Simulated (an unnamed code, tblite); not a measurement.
Cost and result up the ladder for Hf₂C₂ (4 atoms). Charge 0, multiplicity 1. Geometry: B3LYP-D4/def2-TZVP.

Cartesian coordinates in Å:
```
Hf -0.022 -0.688 1.345
Hf -0.847 0.886 -0.884
C 0.848 0.722 0.196
C 0.020 -0.920 -0.658
```

The unnamed code on 4 threads of Arm Neoverse N1 on a shared host; xTB runs through tblite. Times are rough, summed over both states, and most runs start from the orbitals of an earlier one. PBE0-D4/def2-TZVP serves as the yardstick here, not as an exact answer. The other state is a doublet.

In the def2 sets Hf takes a core potential; there is no spin–orbit coupling. The xTB rows come from tblite. The order of the spin states hangs on the level: the triplet lies 0.35 eV below the singlet at PBE0-D4/def2-TZVP, but 0.19 eV above it at PBE-D4/def2-TZVP. The triplet is doubtful at PBE0-D4/def2-TZVP (⟨S²⟩ 2.37, where a pure state has 2.00). The structure comes from a short search, and lower isomers may exist.

Raw xTB energies of ions are shifted by several eV.

```tsv
level	functions	wall time
GFN1-xTB	26	-
GFN2-xTB	26	-
PBE-D4/def2-TZVP (with forces)	142	7.3 s
PBE0-D4/def2-TZVP	142	8.2 s
r2SCAN-D4/def2-TZVP	142	16 s
```

(1) Estimate what each level gives for the vertical IE (eV).

Results:

(1) 
```json
{"level": "GFN1-xTB", "vertical IE (eV)": "9.61", "difference from PBE0-D4/def2-TZVP (eV)": "3.65"}
{"level": "GFN2-xTB", "vertical IE (eV)": "11.29", "difference from PBE0-D4/def2-TZVP (eV)": "5.33"}
{"level": "PBE-D4/def2-TZVP (with forces)", "vertical IE (eV)": "6.14", "difference from PBE0-D4/def2-TZVP (eV)": "0.18"}
{"level": "PBE0-D4/def2-TZVP", "vertical IE (eV)": "5.96", "difference from PBE0-D4/def2-TZVP (eV)": "0.00"}
{"level": "r2SCAN-D4/def2-TZVP", "vertical IE (eV)": "5.89", "difference from PBE0-D4/def2-TZVP (eV)": "-0.07"}
```
